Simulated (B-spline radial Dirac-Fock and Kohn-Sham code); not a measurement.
## Satellites and hypersatellites of the K lines of Pa³⁺

System: protactinium as Pa³⁺ in the configuration [Rn] 5f2.

These are calculated numbers from a radial B-spline solver; the model is Dirac-Fock (average of configuration) total-energy differences with a finite nucleus, the Breit interaction including its frequency dependence, and self-energy and vacuum-polarisation corrections. Each two-hole energy is an average over J within one jj subconfiguration, not an observable level; in light atoms, where LS coupling holds, the j-resolved values are not observed lines, and for a K spectator the Kα1 hypersatellite is nearly forbidden. Correlation and solid-state effects are left out.

Lines without a spectator: Kα2 (K-L2) 92280.4 eV, Kα1 (K-L3) 95863.1 eV, Kβ3 (K-M2) 107582.6 eV, Kβ1 (K-M3) 108413.0 eV. Shifts in eV with one spectator hole (a dash: not computed, or left out as unreliable):

```
spectator hole      Kα2      Kα1      Kβ3      Kβ1
        K (1s)  +1374.2  +1541.7  +1798.5  +1838.8
    L2 (2p1/2)   +192.8   +278.6        –   +483.2
    L3 (2p3/2)   +111.1   +134.9   +304.4        –
    M2 (3p1/2)        –    +47.7    +81.4    +97.7
    M3 (3p3/2)   +18.66        –    +57.4    +60.4
    M4 (3d3/2)    +5.37    +2.81        –        –
    M5 (3d5/2)    -1.02    +4.60        –        –
```
